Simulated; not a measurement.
Results of a calculation; reference values are marked as such.
Species: Og. Configuration: [Rn] 5f14 6d10 7s2 7p6 (a chosen configuration; the ground configuration is not known). Code: a radial shooting solver on a logarithmic mesh with Libxc functionals. Model: Dirac Kohn-Sham, PW91, spin-unpolarised, spherical densities, finite nucleus; Fermi nuclear charge, rms radius 6.14 fm (estimated from 0.836 A^(1/3) + 0.57 fm). Some entries of the table are withheld. Estimate them.

orbital  occ.  eigenvalue (hartree)  <r^2> (bohr^2)  <r> (bohr)
1s1/2       2             -8142.413       0.0001158    0.008827
2s1/2       2             -1700.587        0.001625     0.03612
2p1/2       2                   (1)        0.001007     0.02737
2p3/2       4                   (2)        0.002154     0.04195
3s1/2       2             -461.8074         0.01091     0.09677
3p1/2       2             -443.7115        0.009369     0.08866
3p3/2       4             -311.1642         0.01536      0.1147
3d3/2       4             -280.5640         0.01116     0.09740
3d5/2       6             -259.6253         0.01265      0.1042
4s1/2       2             -135.9219         0.04907      0.2079
4p1/2       2                   (3)         0.04699         (4)
4p3/2       4                   (5)         0.07065         (6)
4d3/2       4             -73.00795         0.06639      0.2400
4d5/2       6             -67.20733         0.07288      0.2518
4f5/2       6             -47.51462         0.06123      0.2306
4f7/2       8             -45.77873         0.06403      0.2361
5s1/2       2             -37.54495          0.1863      0.4077
5p1/2       2             -33.14167          0.1903      0.4112
5p3/2       4             -21.69684          0.2804      0.4998
5d3/2       4             -15.16477          0.3086      0.5220
5d5/2       6             -13.61643          0.3382      0.5467
6s1/2       2              -8.02035          0.7229      0.8060
6p1/2       2              -6.28692          0.7971      0.8450
5f5/2       6              -5.77536          0.4236      0.6061
5f7/2       8              -5.41540          0.4433      0.6202
6p3/2       4              -3.55099           1.243       1.055
6d3/2       4              -1.44106           1.802       1.262
6d5/2       6              -1.18548           2.047       1.344
7s1/2       2              -0.99367           3.656       1.808
7p1/2       2              -0.53974           4.937       2.090
7p3/2       4              -0.20382           10.14       2.974

Answer. 
(1) 2p1/2 eigenvalue (hartree): -1668.233
(2) 2p3/2 eigenvalue (hartree): -1125.169
(3) 4p1/2 eigenvalue (hartree): -126.5276
(4) 4p1/2 <r> (bohr): 0.2024
(5) 4p3/2 eigenvalue (hartree): -88.08399
(6) 4p3/2 <r> (bohr): 0.2492

Run time: the calculation behind this needed 0.22 s of wall time on one thread (processor not recorded).
